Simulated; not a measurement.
Question: Species: the americium ion Am+. Configuration: [Rn] 5f6 7s1 7p1 (not the ground configuration). All-electron calculation, non-relativistic Kohn-Sham, PBEsol, spin-unpolarised, spherical densities, point nucleus; relativity is left out, which matters for an element this heavy. Program: a radial shooting solver on a logarithmic mesh with Libxc functionals. Some entries of the table are withheld. Estimate them.

orbital,occ.,eigenvalue (Ry),<1/r> (bohr^-1),<r> (bohr)
1s,2,-7891.404,(1),0.01592
2s,2,-1378.335,22.42,0.06653
2p,6,-1335.148,22.47,0.05608
3s,2,(2),8.853,0.1652
3p,6,-330.2764,8.821,0.1566
3d,10,-290.4581,8.776,0.1355
4s,2,-90.70332,4.034,0.3507
4p,6,-80.76292,3.960,0.3495
4d,10,-62.18916,3.815,0.3444
4f,14,-36.35964,(3),0.3286
5s,2,-20.43697,1.894,0.7170
5p,6,-16.50605,1.806,(4)
5d,10,-9.59132,1.607,0.8219
6s,2,-3.51268,0.8088,1.594
6p,6,-2.40388,0.7189,1.781
5f,6,-1.67611,1.144,1.149
7s,1,-0.70246,0.3104,3.991
7p,1,-0.48813,0.2604,4.724

Answer: 
(1) 1s <1/r> (bohr^-1): 94.42
(2) 3s eigenvalue (Ry): -351.5695
(3) 4f <1/r> (bohr^-1): 3.591
(4) 5p <r> (bohr): 0.7453

The run behind this took 0.16 s of wall time on one thread (processor not recorded).
